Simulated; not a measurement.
`[AlH2][CH2]C[TeH]` + CH₄ → `CC[TeH]` + `[CH3][AlH2]`  (formal exchange of groups at a C–C bond)

Program: an electronic-structure code. Geometries: PBE0-D4/def2-TZVP. ΔE: electronic, gas phase. CCSD(T)/CBS adds triple-zeta CCSD(T) − MP2 to the extrapolated MP2 energy (def2 sets, frozen cores). This one scheme is used for every species. DFT in def2-TZVPP. Elements past krypton have def2 core potentials. For Te outer-core shells are correlated without core-valence functions, which leaves a few kJ/mol of doubt a bond. Each species was taken in one conformer, which may not be the lowest.

`[AlH2][CH2]C[TeH]`:

Cartesian coordinates in Å:
```
Al 1.496 -0.676 -1.368
C 0.207 0.521 -0.490
C -0.547 -0.099 0.669
Te -1.926 1.334 1.532
H 1.680 -2.166 -0.846
H 2.348 -0.140 -2.597
H -0.487 0.880 -1.263
H 0.755 1.417 -0.169
H -1.143 -0.958 0.361
H 0.119 -0.414 1.472
H -2.502 0.300 2.696
```

CH₄:

Z-matrix (Å, degrees):
```
C
H 1 1.090
H 1 1.090 2 109.5
H 1 1.090 2 109.5 3 -120.0
H 1 1.090 2 109.5 3 120.0
```

`CC[TeH]`:

Z-matrix (Å, degrees):
```
C
C 1 1.514
H 1 1.094 2 110.3
H 1 1.093 2 111.6 3 119.5
H 1 1.093 2 111.6 3 -119.6
Te 2 2.158 1 109.9 3 -180.0
H 2 1.089 1 111.7 3 -61.2
H 2 1.089 1 111.7 3 61.3
H 6 1.658 2 94.0 1 -179.8
```

`[CH3][AlH2]`:

Z-matrix (Å, degrees):
```
C
Al 1 1.950
H 1 1.093 2 112.5
H 1 1.093 2 112.6 3 123.1
H 1 1.097 2 109.5 3 -118.4
H 2 1.590 1 120.6 3 29.8
H 2 1.590 1 120.6 3 -151.5
```

```tsv
level	ΔE (eV)
PBE0-D4	-0.02
CAM-B3LYP	-0.07
MP2/def2-TZVPP	-0.01
MP2/def2-QZVPP	-0.01
```

Task: What does CCSD(T)/CBS give? (Best estimate.)

Result: Computed: -0.03 eV. The listed levels differ from it by 0.01, -0.04, 0.02, 0.02 eV.

Largest T1 diagnostic among the species: 0.010.

Leaving LDA and LC-ωPBE aside and taking each functional with its dispersion term where it has one, the values, not all of them listed here, spread over 0.06 eV, from ωB97X-V to BLYP-D4. In def2-TZVPP, CCSD(T) changes the Hartree–Fock value by +0.07 eV (the triples alone add +0.02 eV) and MP2 changes it by +0.09 eV. The D4 term adds +0.05 eV with B3LYP and +0.03 eV with PBE0; it sums over pairs of atoms, weighted by their polarisabilities, and B3LYP, whose exchange is more repulsive, gets the larger term.

B3LYP here is the variant with VWN-RPA as its local correlation; programs differ in this.

CCSD(T)/CBS has its own doubt, a few kJ/mol and more with outer-core shells, so smaller differences from it don't rank the levels.

Wall-clock times of runs on species here (5 to 11 atoms): BLYP-D4/def2-TZVPP single point (4 runs), 0.25 to 2.4 s each on 2 to 4 threads; LC-wPBE/def2-TZVPP single point, 3 s on 4 threads; wB97X-V/def2-TZVPP single point (4 runs), 0.75 to 9.5 s each on 2 to 4 threads; MP2/def2-QZVPP single point (2 runs), 21 to 27 s each on 2 to 4 threads; CCSD(T)/def2-TZVPP single point (4 runs), 0.55 s to 2.7 min each on 2 to 4 threads; CCSD(T)/def2-QZVPP single point (2 runs), 4.8 s to 6.2 min each on 2 threads. The processor was Arm Neoverse V2 (where recorded). Some hosts were shared, so the times are rough. The program was a development build.
